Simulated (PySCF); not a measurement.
States of one metal complex from SC-NEVPT2 in the d shell, PySCF, above the ground state:

| 2S+1 | degeneracy | energy / cm⁻¹ | f (electric dipole) |
| --- | --- | --- | --- |
| 2 | 1 | 0 | – |
| 2 | 2 | 1069 | 2.5e-05 |
| 2 | 1 | 11616 | 0 |
| 2 | 1 | 39744 | 0 |

Question: Which of these complexes, all computed at model or optimised geometries, gave the data?
A. TiBr3 (d1, trigonal planar)
B. [Ti(CN)5]2- (d1, square pyramidal)
C. MnF6 (d1, octahedral)
D. CuCl2 (d9, linear)

Answer: B. [Ti(CN)5]2- (d1, square pyramidal) has 2B2, then 2E at 1069, 2A1 at 11616 cm⁻¹ (NEVPT2). The others: CuCl2 (d9, linear) has 2Σg+, then 2Πg at 1543, 2Δg at 6791 cm⁻¹ (NEVPT2); MnF6 (d1, octahedral) has 2T2g, then 2Eg at 36091 cm⁻¹ (NEVPT2); TiBr3 (d1, trigonal planar) has 2A1', then 2E'' at 3670, 2E' at 13333 cm⁻¹ (NEVPT2).

The d shell alone is too small an active space for [Ti(CN)5]2- (an active orbital has only 0.65 squared overlap with the free ion's shell): its levels, fitted parameters, g values and moments show what this model gives and aren't sound predictions.

The d shell alone is too small an active space for MnF6 (an active orbital has only 0.53 squared overlap with the free ion's shell): its levels, fitted parameters, g values and moments show what this model gives and aren't sound predictions.

On [Ti(CN)5]2-: NEVPT2 lifts 2B1 from 35191 to 39744 cm⁻¹; on the d shell alone such lifts tend to overshoot. NEVPT2 on the d shell alone tends to put d–d bands too high for such charged or covalently bound ions.

Run times: 4 timed runs behind this (inputs of 3 to 11 atoms) took 1.9 to 26 s of wall time each, on one thread of Arm Neoverse V1 or Arm Neoverse V2. The hosts were shared, so the times are rough.
